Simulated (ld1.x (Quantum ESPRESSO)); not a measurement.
**Scattering properties, RRKJ potential for Rh (Z = 45)**

| Quantity | Value |
| --- | --- |
| Element | rhodium (Rh) |
| Generator | ld1.x (Quantum ESPRESSO) 7.5 |
| Type | norm-conserving RRKJ (Kleinman–Bylander form) |
| Functional | PBE |
| Relativity | fully relativistic |
| Frozen core | [Ar] 3d10 |
| Valence charge | 17 |
| Reference configuration | 4s2 4p6 4d8 5s0.75 5p0.25 |
| Partial waves | 4s (bound): rc 1.30 bohr; 4d (bound): rc 1.65 bohr; 4p (bound): rc 0.95 bohr |
| Local potential | the p channel |
| Core correction | Bessel-smoothed model core, default radius (core density twice the valence density) |
| rho0 | 0.001 |

Open shells are filled in proportion to 2j + 1 (rel_dist='average').

Occupied shells without a wave of their own: 5p, 5s. They enter only through the test configuration that unscreens the potential, and ld1.x also counts them in the model core charge.

The phase is arctan(r·u′/u) with u = r·R(r), unwrapped; energies in Ry, scanned from -8 to 5 Ry. A pole is an energy at which the radial function vanishes at the test radius. The pseudo phase is shifted by a multiple of π to meet the all-electron one at the reference energy, and phase errors are pseudo minus all-electron; the curves can meet again beyond the range given. Levels narrower than the energy grid can be missing from the lists of poles.

**Question.** For each channel, where are the poles, and over which energies does the pseudopotential scatter like the atom?

**Answer.**

```csv
channel,radius (bohr),reference energy (Ry),"poles, all-electron","poles, pseudo",unbroken range about the reference energy with phases within 0.05 rad,phase error 1 Ry above the reference energy (rad)
s,1.80,-6.10,-5.66,-5.66,below 2.2,-0.000
p1/2,1.80,-3.94,-3.27,-3.01,not even at the reference energy,+0.045
p3/2,1.80,-3.65,-2.89,-3.01,not even at the reference energy,-0.020
d3/2,1.80,-0.49,1.19,1.19,the whole range,+0.000
d5/2,1.80,-0.46,1.26,1.26,the whole range,+0.000
```

A Bessel basis up to 400 Ry misses an occupied level by 3.61 Ry, so cutoffs and ghosts were not judged. The potential misses its own reference levels by up to 2.6 eV, so it is not fit for use. ld1.x takes every shell without a wave as core, so the model core holds the 5p, 5s electrons as well and exchange and correlation see them twice. This cancels in the reference configuration, but the file is broken for other ones, and its errors say nothing about a proper core correction.

Phases in the d3/2 channel:

```
E (Ry)  all-electron  pseudo
 -8.00         1.366   1.366
 -7.52         1.359   1.358
 -7.04         1.350   1.350
 -6.56         1.341   1.341
 -6.08         1.330   1.330
 -5.60         1.317   1.317
 -5.12         1.303   1.303
 -4.64         1.285   1.285
 -4.16         1.262   1.262
 -3.68         1.233   1.233
 -3.20         1.195   1.194
 -2.72         1.139   1.139
 -2.24         1.050   1.050
 -1.76         0.887   0.887
 -1.28         0.520   0.520
 -0.80        -0.310  -0.310
 -0.32        -1.032  -1.032
  0.16        -1.333  -1.333
  0.64        -1.476  -1.476
  1.12        -1.562  -1.561
  1.60        -1.621  -1.621
  2.08        -1.668  -1.667
  2.56        -1.709  -1.708
  3.04        -1.749  -1.747
  3.52        -1.790  -1.788
  4.00        -1.835  -1.832
  4.48        -1.889  -1.884
  4.96        -1.958  -1.951
```

The calculation behind this took 2.1 s of wall time on one thread (processor not recorded).
